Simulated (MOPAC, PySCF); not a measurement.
[Zn(N(CH3)2)2], neutral singlet in the gas phase. 

Cartesian coordinates (Å):
```xyz
19

Zn    -0.0057     0.3038     0.0809
N      0.0294     0.7487    -1.6764
C      0.9541     0.1673    -2.6187
C     -0.7886     1.7936    -2.2422
H      0.4325    -0.2888    -3.5006
H      1.6755     0.9165    -3.0404
H      1.5596    -0.6369    -2.1509
H     -0.1853     2.6526    -2.6391
H     -1.4098     1.4293    -3.1022
H     -1.4912     2.2113    -1.4909
N     -0.0400    -0.1855     1.8264
C     -0.9347    -1.1904     2.3462
C      0.7458     0.4682     2.8445
H     -0.3891    -2.0059     2.8897
H     -1.6782    -0.7760     3.0776
H     -1.5158    -1.6766     1.5348
H      0.1163     0.9944     3.6101
H      1.3875    -0.2532     3.4155
H      1.4263     1.2285     2.4069
```
Charge 0, spin multiplicity 1.

All levels are single points at this geometry (PBE-D3(BJ)/def2-SVP); Pople sets use spherical d functions. Orbital energies aren't observables, and empty levels follow the basis.

PM6 in MOPAC gives dipole (D) = 0.16.

Estimate the dipole (D) from each of these levels: B3LYP-D3(BJ)/def2-TZVP in PySCF; TPSSh-D3(BJ)/def2-TZVP in PySCF; B3LYP/6-311+G** (LANL2DZ on Zn) in PySCF; B3LYP/6-31G* (LANL2DZ on Zn) in PySCF; BP86/6-31G* (LANL2DZ on Zn) in PySCF; PBE/6-31G* (LANL2DZ on Zn) in PySCF; HF/STO-3G in PySCF; PM3 in MOPAC.


```json
[
 {"level": "B3LYP-D3(BJ)/def2-TZVP in PySCF", "dipole (D)": "0.09"},
 {"level": "TPSSh-D3(BJ)/def2-TZVP in PySCF", "dipole (D)": "0.08"},
 {"level": "B3LYP/6-311+G** (LANL2DZ on Zn) in PySCF", "dipole (D)": "0.11"},
 {"level": "B3LYP/6-31G* (LANL2DZ on Zn) in PySCF", "dipole (D)": "0.10"},
 {"level": "BP86/6-31G* (LANL2DZ on Zn) in PySCF", "dipole (D)": "0.08"},
 {"level": "PBE/6-31G* (LANL2DZ on Zn) in PySCF", "dipole (D)": "0.08"},
 {"level": "HF/STO-3G in PySCF", "dipole (D)": "0.03"},
 {"level": "PM3 in MOPAC", "dipole (D)": "0.09"}
]
```
